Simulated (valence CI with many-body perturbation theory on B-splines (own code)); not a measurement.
# Sg XCIV in brief

Method: configuration interaction combined with many-body perturbation theory (CI+MBPT): three valence electrons over a frozen Dirac-Fock core [Ne], radial functions for each j: 11 s, 11 p, 9 d, 7 f, 5 g, 2 h, 1 i, with the one-electron correlation potential Σ1 (screened to all orders), the two-electron term Σ2, the three-electron term Σ3, Breit, model QED; selected single and double excitations, second order for the rest (own B-spline code, finite nucleus).

No measured spectrum was set against this ion. As an estimate, large intervals hold to a few tenths of a per cent, small ones and those within an open d or f shell to about a per cent.

Levels are named by their leading jj configuration (3d3/2^4 stands for four electrons in 3d with j = 3/2), which in mixed levels can hold well under half, so a name can repeat and another be missing.

Rates and lifetimes use the calculated energies. Strong lines usually hold to 10 to 20 %, long lifetimes can be off by a factor of two.

(1) What is the ground level?

(2) What is the ionisation energy?

(3) Among levels below 49045 × 10³ cm⁻¹, which E1 lines absorb most strongly from the ground level?

(4) How well does LS coupling describe the low levels?

(5) What are the static dipole polarisabilities of the lowest levels?

(6) Where does the other parity begin?

Answers

(1) (3s^2 3p1/2) J=1/2, composition 100 % 3s²3p ²P°, g = 0.620.

(2) 16828 eV; NIST lists 16800 ± 400 eV (theoretical).

(3) to (3s^2 3d3/2) J=3/2 at 0.4759 nm, f = 1.01; to (3s 3p1/2 3p3/2) J=1/2 at 0.4853 nm, f = 0.361; to (3s 3p1/2 3p3/2) J=3/2 at 0.4904 nm, f = 0.0739.

(4) Among the lowest 20 levels the leading LS term, summed over configurations, holds 60 % on average. For single configurations the figures are 56 % in LS and 92 % in jj coupling. Terms mix most in the J = 5/2 level at 29286 × 10³ cm⁻¹, where the leading one holds 37 %.

(5) (3s^2 3p1/2) J=1/2 0.000371 bohr³, of which the core gives 8.11e-06.

(6) At (3s 3p1/2^2) J=1/2, 2488.5 × 10³ cm⁻¹.

The run behind this took 99 s of wall time on one thread of Arm Neoverse V1. The host was shared with other jobs.
